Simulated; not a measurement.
Reaction (formal exchange of groups at a Ge–B bond): `F[BH][GeH2][F]` + `BC` → `C[BH][GeH2][F]` + `BF`

Computed with an electronic-structure code on PBE0-D4/def2-TZVP structures; ΔE is electronic, products minus reactants. CCSD(T)/CBS is the MP2 limit (def2-TZVPP, def2-QZVPP) plus CCSD(T) − MP2 in def2-TZVPP, frozen cores. This one scheme is used for every species. DFT in def2-TZVPP. B3LYP here is the variant with VWN-RPA as its local correlation; programs differ in this. For Ge outer-core shells are correlated without core-valence functions, which leaves a few kJ/mol of doubt a bond. Scalar relativity is left out up to krypton. One conformer a species, not always the lowest.

```tsv
level	ΔE (kJ/mol)
r2SCAN-D4	-13.4
B3LYP-D4	-14.0
PBE	-11.7
r2SCAN	-12.9
B3LYP	-11.6
HF/def2-TZVPP	-12.7
MP2/def2-TZVPP	-17.1
CCSD/def2-TZVPP	-15.2
```

(1) What does CCSD(T)/CBS give? (Estimate.)

Largest T1 diagnostic among the species: 0.013.

Answers

(1) The calculation gave: -16.4 kJ/mol. The listed levels differ from it by 3.0, 2.4, 4.7, 3.5, 4.8, 3.7, -0.7, 1.2 kJ/mol.

CCSD(T)/CBS has its own doubt, a few kJ/mol and more with outer-core shells, so smaller differences from it don't rank the levels.

Wall-clock times of runs on species here (4 to 10 atoms): PBE0-D4/def2-TZVPP single point (4 runs), 0.3 to 3.3 s each; CCSD(T)/def2-TZVPP single point (4 runs), 0.8 s to 2.1 min each. They ran on 2 to 4 threads of Arm Neoverse V1 (where recorded). Some hosts were shared, and the program was a development build.
